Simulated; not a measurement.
Reactions of FH8N3Si2 (`N[SiH2]N[SiH](N)F`).

Computed with an electronic-structure code on PBE0-D4/def2-TZVP structures; ΔE is electronic, products minus reactants. CCSD(T)/CBS adds triple-zeta CCSD(T) − MP2 to the extrapolated MP2 energy (def2 sets, frozen cores). This one scheme is used for every species. Double bonds are as drawn, so ΔE can hold a change between cis and trans. For Ge outer-core shells are correlated without core-valence functions, which leaves a few kJ/mol of doubt a bond. Scalar relativity is left out up to krypton. One conformer a species, not always the lowest.

```
                                                                                          reaction  CCSD(T)/CBS(def2) (kJ/mol)
                        `N[SiH2]N[SiH](N)F` + `N[SiH](O)O` → `N[Si@H](F)O[Si@@H](N)O` + `N[SiH2]N`                         -54
                                             `N[SiH2]N[SiH](N)F` + H₂O → `N[SiH2]N[SiH](N)O` + H–F                           ?
                                                       `N[SiH2]N[SiH](N)F` → `N[SiH2]N` + `N[Si]F`                         220
                                 `N[SiH2]N[SiH](N)F` + `C/N=C\N` → `N/C=N/[SiH2]N` + `CN[SiH](N)F`                           ?
                       `N[SiH2]N[SiH](N)F` + `N[SiH](O)F` → `N[Si@@H](F)O[Si@@H](N)F` + `N[SiH2]N`                         -48
                       `N[SiH2]N[SiH](N)F` + `O[Si]1(F)CS1` → `N[SiH2]N[SiH](N)O` + `F[Si]1(F)CS1`                          11
                         `N[SiH2]N[SiH](N)F` + `CS[SiH](N)F` → `N[SiH2]S[SiH](N)F` + `CN[SiH](N)F`                          25
`N[SiH2]N[SiH](N)F` + `[NH2][GeH2][Si](N)(O)O` → `N[SiH](F)[Si](N)(O)O` + `N[SiH2][NH][GeH2][NH2]`                          76
                             `N[SiH2]N[SiH](N)F` + `CC(O)(F)F` → `N[SiH2]C(O)(F)F` + `CN[SiH](N)F`                           ?
                                            `N[SiH2]N[SiH](N)F` + HCl → `N[SiH2]N[SiH](N)Cl` + H–F                          43
```

**Question.** Fill in the missing values. (Best estimate.)

**Answer.** The calculation gave: `N[SiH2]N[SiH](N)F` + H₂O → `N[SiH2]N[SiH](N)O` + H–F: +40.7 kJ/mol; `N[SiH2]N[SiH](N)F` + `C/N=C\N` → `N/C=N/[SiH2]N` + `CN[SiH](N)F`: +20.7 kJ/mol; `N[SiH2]N[SiH](N)F` + `CC(O)(F)F` → `N[SiH2]C(O)(F)F` + `CN[SiH](N)F`: +165.9 kJ/mol.

Largest T1 diagnostic: 0.014, for `N[Si]F`.

Wall-clock times of runs on species here (2 to 15 atoms): PBE0-D4/def2-TZVP relaxation (24 runs), 0.65 to 95 s each on 2 to 4 threads, plus one NVIDIA H100 GPU for 9 of the runs; PBE0-D4/def2-TZVP vibrational analysis (12 runs), 0.8 s to 2.7 min each on 2 to 4 threads. They ran on various AMD EPYC, Arm Neoverse and Intel Xeon processors (where recorded). Some hosts and some GPUs were shared with other jobs. The program was a development build.
